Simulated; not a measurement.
Input (PBE0/def2-TZVPD):

Input:
```yaml
crystal:
  periodic: [false, false, false]
  atoms:
    - {symbol: C, position_ang: [0.13072585, -1.86744777, -0.15382281]}
    - {symbol: C, position_ang: [-0.23029610, -0.40647442, 0.00975323]}
    - {symbol: O, position_ang: [0.87836515, 0.36450092, 0.45309886]}
    - {symbol: C, position_ang: [1.05938933, 0.37995897, 1.85241134]}
    - {symbol: O, position_ang: [-0.63277138, 0.07535864, -1.23118660]}
    - {symbol: C, position_ang: [-1.14228511, 1.39916348, -1.20399188]}
    - {symbol: H, position_ang: [0.48171823, -2.28379375, 0.79074114]}
    - {symbol: H, position_ang: [-0.73838360, -2.43664428, -0.48364389]}
    - {symbol: H, position_ang: [0.92162755, -1.95883663, -0.89807342]}
    - {symbol: H, position_ang: [-1.04618021, -0.27843846, 0.74445157]}
    - {symbol: H, position_ang: [1.33437225, -0.60556486, 2.24607116]}
    - {symbol: H, position_ang: [0.15368464, 0.72109877, 2.36998922]}
    - {symbol: H, position_ang: [1.87012847, 1.07584746, 2.06154233]}
    - {symbol: H, position_ang: [-1.98486193, 1.47872705, -0.50568346]}
    - {symbol: H, position_ang: [-1.49093559, 1.62141304, -2.21055754]}
    - {symbol: H, position_ang: [-0.37112357, 2.11611345, -0.91623425]}
basis:
  gaussian:
    orbitals: def2-TZVPD
hamiltonian:
  xc: {name: PBE0}
total_charge: 1
magnetization: {spin_polarized: true, initial_magnetization: 1}
```

Output:

```
Functional definition: PBE0
integrals: 0.30 GiB planned
1574 factors; their error is unknown
0.48 GiB of the device are held for the grids
2.03 GiB of device memory are held for the factors and their scratch space
mean field: 2.83 GiB planned
mean field evaluation 1: about -8375.9126 eV, gradient 5.5e1 eV
mean field evaluation 2: about -8369.3502 eV, gradient 6.7e1 eV
mean field evaluation 4: about -8388.6596 eV, gradient 7.4e0 eV
mean field evaluation 8: about -8388.8742 eV, gradient 4.4e-1 eV
mean field evaluation 16: about -8388.8471 eV, gradient 2.8e-2 eV
mean field evaluation 32: about -8388.0268 eV, gradient 1.2e1 eV
mean field -8388.84705439 eV, -308.2844430841 hartree, gradient 3.0e-5 eV, S^2 0.755729; 2 other end points of the search recorded, 0 dependent functions left out
reference -8388.84709010 eV, -308.2844443964 hartree; 25, 24 occupied and 293, 294 virtual orbitals, 1574 factors
Total energy: -8388.84709010 eV, -308.2844443964 hartree
```

This state (charge 1, doublet) is run at the relaxed geometry of the species with charge 0 and multiplicity 1.
